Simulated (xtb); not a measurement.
A run for xtb: GFN2-xTB on CH7BO (SMILES BC.O), a point of a bond scan (R = 1.934 Å).

```
$ xtb mol.xyz --gfn 2 --sp --chrg 0 --uhf 0
10

B      0.67230456    -0.24457985    -0.23167680
H      1.31794256    -0.97935270     0.46836764
H      1.32603407     0.52453290    -0.89494853
C     -0.64248602    -0.83071409    -0.90081973
H     -1.27088099    -0.07313833    -1.38419895
H     -1.26912320    -1.39563636    -0.20494978
H     -0.34904936    -1.52575781    -1.69518252
O      0.04800893     0.85380800     1.02715023
H     -0.95369595     2.26646266     0.16692747
H      0.80724234     1.26593675     1.45997373
```

The head of its log:

```
[...]
           -------------------------------------------------
          |                Calculation Setup                |
           -------------------------------------------------



molecular fragmentation (1/2 indicates fragments):
1111111121
# atoms in fragment 1/2:     9     1
 fragment masses (1/2) :       44.87        1.01
CMA distance (Bohr)    :   4.715
constraining FC (au)   :  0.0500

           -------------------------------------------------
          |                 G F N 2 - x T B                 |
           -------------------------------------------------

        Reference                      10.1021/acs.jctc.8b01176
      * Hamiltonian:
        H0-scaling (s, p, d)           1.850000    2.230000    2.230000
        zeta-weighting                 0.500000
      * Dispersion:
        s8                             2.700000
        a1                             0.520000
        a2                             5.000000
        s9                             5.000000
      * Repulsion:
        kExp                           1.500000    1.000000
        rExp                           1.000000
      * Coulomb:
        alpha                          2.000000
        third order                    shell-resolved
        anisotropic                    true
        a3                             3.000000
        a5                             4.000000
        cn-shift                       1.200000
        cn-exp                         4.000000
        max-rad                        5.000000


          ...................................................
          :                      SETUP                      :
          :.................................................:
          :  # basis functions                  19          :
          :  # atomic orbitals                  19          :
          :  # shells                           13          :
          :  # electrons                        20          :
          :  max. iterations                   250          :
          :  Hamiltonian                  GFN2-xTB          :
          :  restarted?                      false          :
          :  GBSA solvation                  false          :
          :  PC potential                    false          :
          :  electronic temp.          300.0000000     K    :
          :  accuracy                    1.0000000          :
          :  -> integral cutoff          0.2500000E+02      :
          :  -> integral neglect         0.1000000E-07      :
          :  -> SCF convergence          0.1000000E-05 Eh   :
          :  -> wf. convergence          0.1000000E-03 e    :
          :  Broyden damping             0.4000000          :
          :  net charge                          0          :
          :  unpaired electrons                  0          :
          ...................................................

 iter      E             dE          RMSdq      gap      omega  full diag
   1    -10.8160753 -0.108161E+02  0.688E+00    1.24       0.0  T
   2    -10.9284056 -0.112330E+00  0.424E+00    0.82       1.0  T
```

Predict the final total energy.

-10.8564 hartree.
